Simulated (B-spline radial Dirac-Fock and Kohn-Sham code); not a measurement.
## 2p1/2 emission of Th⁵⁺

System: the Th⁵⁺ ion, configuration [Xe] 4f14 5d10 6s2 6p5.

Input of the calculation (task.json; shells as n, l, electrons):

```json
{"items": [{
  "Z": 90,
  "q": 5,
  "cfg": [[1, 0, 2], [2, 0, 2], [2, 1, 6], [3, 0, 2], [3, 1, 6], [3, 2, 10], [4, 0, 2], [4, 1, 6], [4, 2, 10], [4, 3, 14], [5, 0, 2], [5, 1, 6], [5, 2, 10], [6, 0, 2], [6, 1, 5]],
  "A": 232,
  "rrms": 5.7848,
  "do": ["binding", "quiet", "decay"],
  "holes": ["K", "L1", "L2", "L3", "M1", "M2", "M3", "M4", "M5", "N1", "N2", "N3", "N4", "N5", "N6", "N7"]
}]}
```

Command: `python xray_run.py task.json out`

Method: independent-particle radiative and Coulomb Auger rates from relativistic LDA hole-state orbitals, with Dirac-Fock energies. Computed with a radial atomic solver.

| line | multipole | energy (eV) | width (meV) | share (%) |
| --- | --- | --- | --- | --- |
| Lη (L2-M1) | E1 | 14501.4 | 79.0 | 2.08 |
| L2-M3 | E2 | 15639.2 | 3.90 | 0.103 |
| Lβ1 (L2-M4) | E1 | 16199.9 | 2910 | 76.7 |
| Lγ5 (L2-N1) | E1 | 18356.9 | 21.4 | 0.564 |
| L2-N3 | E2 | 18719.5 | 1.16 | 0.0305 |
| Lγ1 (L2-N4) | E1 | 18974.3 | 642 | 16.9 |
| L2-N6 | E2 | 19348.4 | 3.79 | 0.0999 |
| L2-O1 | E1 | 19395.5 | 5.44 | 0.143 |
| Lγ6 (L2-O4) | E1 | 19600.0 | 123 | 3.24 |
| L2-P1 | E1 | 19652.9 | 1.24 | 0.0326 |

The listed lines hold 100.0 % of the radiative rate. The radiative width is 3.79 eV in the length form and 3.88 eV in the velocity form; the two differ because the transition energies are not eigenvalue differences of the potential that gave the orbitals.
